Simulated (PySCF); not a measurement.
Isomers of C2H11NSi2, one GFN2-xTB conformer each. Single-point energies are computed at PBE0/pcSseg-1 (PySCF, gas phase, no added dispersion term), electronic only.

Task: Rank them by PBE0/pcSseg-1 energy, lowest first (kJ/mol).
A. `[CH3:1][CH2:2][Si@@H:3]([NH2:4])[SiH3:5]` with C1–C2–Si3–N4 63°, C2–Si3–N4–H -47° and 174°
B. `[CH3:1][CH2:2][N:3]([SiH3:4])[SiH3:5]` with C1–C2–N3–Si4 -81°
C. `[CH3:1][SiH:2]([CH3:3])[SiH2:4][NH2:5]` with C1–Si2–Si4–N5 64°, Si2–Si4–N5–H -172° and 51°
D. `[CH3:1][CH2:2][SiH2:3][SiH2:4][NH2:5]` with C1–C2–Si3–Si4 54°, C2–Si3–Si4–N5 28°, Si3–Si4–N5–H 48° and -175°
E. `[CH3:1][CH2:2][SiH2:3][NH:4][SiH3:5]` with C1–C2–Si3–N4 -176°, C2–Si3–N4–Si5 -177°
F. `[CH3:1][NH:2][SiH2:3][CH2:4][SiH3:5]` with C1–N2–Si3–C4 -54°, N2–Si3–C4–Si5 -53°
G. `[CH3:1][Si@@H:2]([NH2:3])[CH2:4][SiH3:5]` with C1–Si2–N3–H -50° and 172°, C1–Si2–C4–Si5 -177°
H. `[NH2:1][SiH2:2][CH2:3][CH2:4][SiH3:5]` with H–N1–Si2–C3 47° and -175°, N1–Si2–C3–C4 -167°, Si2–C3–C4–Si5 -69°
I. `[CH3:1][N:2]([CH3:3])[SiH2:4][SiH3:5]` with C1–N2–Si4–Si5 74°
J. `[CH3:1][NH:2][SiH2:3][SiH2:4][CH3:5]` with C1–N2–Si3–Si4 -179°, N2–Si3–Si4–C5 50°

Result: G (0.0), C (15.2), E (15.9), A (54.0), D (61.9), H (73.6), B (77.3), F (77.8), J (83.2), I (142.5).

As drawn, the lowest has an N–H bond and an Si–C bond, which the highest lacks; the highest has an Si–Si bond, which the lowest lacks. Neighbours about 10 kJ/mol apart or less (C[SiH](C)[SiH2]N and CC[SiH2]N[SiH3]; CC[Si@@H](N)[SiH3] and CC[SiH2][SiH2]N; N[SiH2]CC[SiH3] and CCN([SiH3])[SiH3]; CCN([SiH3])[SiH3] and CN[SiH2]C[SiH3]; others) can change places with a better method, another conformer or zero-point energy. GFN2-xTB itself gives, in the same order: 141.5, 167.6, 27.8, 153.1, 150.5, 130.1, 0.0, 125.0, 149.5, 122.5. GFN2-xTB puts CCN([SiH3])[SiH3] lowest instead; measured from each level's own lowest isomer, the values differ by up to 152.4 kJ/mol (C[SiH](C)[SiH2]N: 167.6 against 15.2).

Task: Which frontier levels, dipoles and rotational constants go with these structures?

Result: 
| SMILES | HOMO (eV, PBE0/pcSseg-1) | LUMO (eV) | dipole (D) | A, B, C (MHz) |
| --- | --- | --- | --- | --- |
| C[Si@@H](N)C[SiH3] | -7.23 | 0.81 | 0.80 | 5585, 1522, 1302 |
| C[SiH](C)[SiH2]N | -7.12 | 0.03 | 1.36 | 3825, 1745, 1575 |
| CC[SiH2]N[SiH3] | -7.21 | 0.32 | 1.26 | 13169, 1076, 1031 |
| CC[Si@@H](N)[SiH3] | -7.19 | 0.24 | 1.41 | 4906, 1599, 1320 |
| CC[SiH2][SiH2]N | -7.24 | -0.16 | 1.40 | 3881, 1866, 1467 |
| N[SiH2]CC[SiH3] | -7.23 | 0.55 | 1.64 | 7423, 1243, 1146 |
| CCN([SiH3])[SiH3] | -6.89 | 0.32 | 0.75 | 2889, 2803, 1631 |
| CN[SiH2]C[SiH3] | -6.69 | 0.81 | 1.23 | 4101, 1783, 1433 |
| CN[SiH2][SiH2]C | -6.65 | 0.09 | 1.30 | 5624, 1414, 1222 |
| CN(C)[SiH2][SiH3] | -6.22 | -0.09 | 0.92 | 4739, 1571, 1558 |

Timing: 10 timed runs behind this (PBE0/pcSseg-1 NMR shielding; inputs of 16 atoms) needed 17 to 52 s of wall time each (median 30 s), on one thread of various AMD EPYC, Arm Neoverse and Intel Xeon processors (where recorded). Some hosts were shared with other jobs, which can slow a run.
